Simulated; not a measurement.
Reactions of C2H2ClFSi (`C#C[SiH](F)Cl`).

Computed with an electronic-structure code on PBE0-D4/def2-TZVP structures; ΔE is electronic, products minus reactants. CCSD(T)/CBS is the MP2 limit (def2-TZVPP, def2-QZVPP) plus CCSD(T) − MP2 in def2-TZVPP, frozen cores. This one scheme is used for every species. Functionals use def2-TZVPP. B3LYP here is the variant with VWN-RPA as its local correlation; programs differ in this. For Ge outer-core shells are correlated without core-valence functions, which leaves a few kJ/mol of doubt a bond. Scalar relativity is left out up to krypton. Each species was taken in one conformer, which may not be the lowest.

```json
{"reaction": "`C#C[SiH](F)Cl` + `O[SiH3]` → `F[SiH](Cl)O[SiH3]` + `C#C`", "B3LYP-D4 (kJ/mol)": "-99", "r2SCAN-D4 (kJ/mol)": "-95", "CCSD/CBS(def2) (kJ/mol)": "-102", "PBE-D4 (kJ/mol)": "-84", "CCSD(T)/CBS(def2) (kJ/mol)": "-99"}
{"reaction": "`C#C[SiH](F)Cl` + `N=C=O` → `O=C=N[SiH](F)Cl` + `C#C`", "B3LYP-D4 (kJ/mol)": "-64", "r2SCAN-D4 (kJ/mol)": "-60", "CCSD/CBS(def2) (kJ/mol)": "-67", "PBE-D4 (kJ/mol)": "-53", "CCSD(T)/CBS(def2) (kJ/mol)": "-64"}
{"reaction": "`C#C[SiH](F)Cl` + NH₃ → `C#CN` + `F[SiH2]Cl`", "B3LYP-D4 (kJ/mol)": "89", "r2SCAN-D4 (kJ/mol)": "91", "CCSD/CBS(def2) (kJ/mol)": "102", "PBE-D4 (kJ/mol)": "83", "CCSD(T)/CBS(def2) (kJ/mol)": "104"}
{"reaction": "`C#C[SiH](F)Cl` + `CCC` → `C#C[SiH2]F` + `CCCCl`", "B3LYP-D4 (kJ/mol)": "158", "r2SCAN-D4 (kJ/mol)": "164", "CCSD/CBS(def2) (kJ/mol)": "161", "PBE-D4 (kJ/mol)": "156", "CCSD(T)/CBS(def2) (kJ/mol)": "159"}
{"reaction": "`C#C[SiH](F)Cl` + `O[SiH](Cl)[O][GeH3]` → `O[Si@@H](Cl)O[Si@H](F)Cl` + `C#[C][GeH3]`", "B3LYP-D4 (kJ/mol)": "-70", "r2SCAN-D4 (kJ/mol)": "-70", "CCSD/CBS(def2) (kJ/mol)": "-74", "PBE-D4 (kJ/mol)": "-66", "CCSD(T)/CBS(def2) (kJ/mol)": "-73"}
```

Largest T1 diagnostic: 0.018, for `N=C=O`.

Wall times of runs on species here (4 to 11 atoms): PBE-D4/def2-TZVPP single point (15 runs), 0.4 to 3.8 s each on 2 to 4 threads, plus one NVIDIA H100 GPU for one of the runs; PBE0-D4/def2-TZVP vibrational analysis (13 runs), 6 s to 4.4 min each on 2 to 4 threads. They ran on various AMD EPYC and Arm Neoverse processors (where recorded). Some hosts and some GPUs were shared with other jobs. The program was a development build.
